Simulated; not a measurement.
Results of a calculation; reference values are marked as such.
Minus the highest occupied eigenvalue as an estimate of the ionisation energy, Es40+ to Es59+. The LB94 potential has the -1/r tail that LDA and GGA lack but no energy functional. Level of theory: scalar-relativistic Kohn-Sham, LB94 model potential, spin-polarised, spherical densities, finite nucleus; open shells are filled with parallel spins first (spin-orbit coupling, left out, can overturn this in heavy ions); Fermi nuclear charge, rms radius 5.85 fm (estimated from 0.836 A^(1/3) + 0.57 fm) (a radial shooting solver on a logarithmic mesh with Libxc functionals).

| species | configuration | HOMO | -e(HOMO) (eV) | <r> (bohr) | IE, NIST (eV) | kind |
|---|---|---|---|---|---|---|
| Es40+ | [Kr] 4d10 4f13 | 4f down | 1900.8 | 0.294 | 1780 | theory |
| Es41+ | [Kr] 4d10 4f12 | 4f down | 1974.7 | 0.291 | 1870 | theory |
| Es42+ | [Kr] 4d10 4f11 | 4f down | 2049.6 | 0.289 | 1950 | theory |
| Es43+ | [Kr] 4d10 4f10 | 4f down | 2125.5 | 0.286 | 2040 | theory |
| Es44+ | [Kr] 4d10 4f9 | 4f down | 2202.3 | 0.284 | 2130 | theory |
| Es45+ | [Kr] 4d10 4f8 | 4f down | 2280.1 | 0.281 | 2220 | theory |
| Es46+ | [Kr] 4d10 4f7 | 4f up | 2373.1 | 0.278 | 2300 | theory |
| Es47+ | [Kr] 4d10 4f6 | 4f up | 2453.5 | 0.276 | 2410 | theory |
| Es48+ | [Kr] 4d10 4f5 | 4f up | 2534.9 | 0.274 | 2490 | theory |
| Es49+ | [Kr] 4d10 4f4 | 4f up | 2617.2 | 0.271 | 2580 | theory |
| Es50+ | [Kr] 4d10 4f3 | 4f up | 2700.5 | 0.269 | 2680 | theory |
| Es51+ | [Kr] 4d10 4f2 | 4f up | 2784.7 | 0.267 | 2760 | theory |
| Es52+ | [Kr] 4d10 4f1 | 4f up | 2869.9 | 0.265 | 2850 | theory |
| Es53+ | [Kr] 4d10 | 4d | 3326.2 | 0.287 | 3294 | theory |
| Es54+ | [Kr] 4d9 | 4d down | 3405.8 | 0.285 | 3370 | theory |
| Es55+ | [Kr] 4d8 | 4d down | 3486.1 | 0.284 | 3449 | theory |
| Es56+ | [Kr] 4d7 | 4d down | 3566.9 | 0.282 | 3535 | theory |
| Es57+ | [Kr] 4d6 | 4d down | 3648.3 | 0.281 | 3616 | theory |
| Es58+ | [Kr] 4d5 | 4d up | 3741.6 | 0.279 | 3694 | theory |
| Es59+ | [Kr] 4d4 | 4d up | 3824.5 | 0.278 | 3866 | theory |

Reference values: NIST Atomic Spectra Database (exp. = measured, semi-emp. = semi-empirical, theory = theoretical value adopted there). Open shells are spherical and high-spin; term and fine-structure splittings are not resolved. Spin-orbit splitting is averaged out at the scalar-relativistic level.

Timing: 20 timed runs behind this took 0.23 to 0.3 s of wall time each (median 0.27 s), on one thread (processor not recorded).
